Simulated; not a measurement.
`C[SiH2]B(O)Cl` + `[NH2][ZnH]` → `C[SiH2][NH][ZnH]` + `OBCl`  (cleavage of the Si–B bond)

Program: an electronic-structure code. Geometries: PBE0-D4/def2-TZVP. ΔE: electronic, gas phase. CBS: MP2 limit from def2 TZ/QZ plus the TZ coupled-cluster correction, frozen cores. This one scheme is used for every species. Scalar relativity is left out up to krypton. One conformer a species, not always the lowest.

`C[SiH2]B(O)Cl`:

Z-matrix (Å, degrees):
```
C
Si 1 1.873
H 1 1.092 2 110.0
H 1 1.092 2 111.0 3 -120.1
H 1 1.092 2 110.9 3 119.5
B 2 2.029 1 111.9 3 -57.0
H 2 1.496 1 110.6 3 -178.8
H 2 1.492 1 110.3 3 63.2
Cl 6 1.769 2 118.4 1 44.0
O 6 1.347 2 125.9 1 -136.5
H 10 0.961 6 113.1 2 1.1
```

`[NH2][ZnH]`:

Cartesian coordinates in Å:
```
N -0.707 0.085 -0.438
Zn 0.881 -0.264 0.374
H -0.829 0.942 -0.956
H -1.572 -0.134 0.034
H 2.227 -0.629 0.986
```

`C[SiH2][NH][ZnH]`:

Cartesian coordinates in Å:
```
C -1.022 0.799 -0.674
Si 0.153 -0.644 -0.862
N 1.021 -0.832 0.604
Zn 0.849 0.180 2.110
H -1.741 0.627 0.133
H -1.593 0.947 -1.594
H -0.485 1.729 -0.469
H 1.055 -0.385 -2.026
H -0.633 -1.866 -1.218
H 1.696 -1.584 0.633
H 0.700 1.030 3.363
```

`OBCl`:

Z-matrix (Å, degrees):
```
B
O 1 1.340
Cl 1 1.766 2 121.0
H 1 1.189 2 119.8 3 -180.0
H 2 0.963 1 113.9 3 -0.0
```

```csv
species,MP2/def2-QZVPP energy (Eh)
`C[SiH2]B(O)Cl`,-890.44483
`[NH2][ZnH]`,-1834.84924
`C[SiH2][NH][ZnH]`,-2164.37555
`OBCl`,-560.95670
```

Q: Work out ΔE.

A: ΔE = (-2164.37555) + (-560.95670) − (-890.44483) − (-1834.84924) = -0.03818 Eh = -100.2 kJ/mol. CCSD(T)/CBS gives -93.3 kJ/mol.

Largest T1 diagnostic among the species: 0.016.

From PBE to PBE0 (25 % exact exchange), in def2-TZVPP and without D4, ΔE moves by −8.5 kJ/mol. In def2-TZVPP, CCSD(T) changes the Hartree–Fock value by +16.7 kJ/mol (the triples alone add +2.1 kJ/mol) and MP2 changes it by +10.5 kJ/mol.

Wall times of runs on species here (5 to 11 atoms): PBE0-D4/def2-TZVPP single point (4 runs), 0.95 to 2.9 s each on 2 to 4 threads; PBE0-D4/def2-TZVP relaxation (4 runs), 8.5 to 52 s each on 2 to 4 threads; PBE0-D4/def2-TZVP vibrational analysis (3 runs), 24 s to 2.6 min each on 2 to 4 threads; CCSD(T)/def2-QZVPP single point, 4.8 min on 2 threads. They ran on Arm Neoverse V2 or Intel Xeon Platinum 8488C (where recorded). Some hosts were shared with other jobs. The program was a development build.
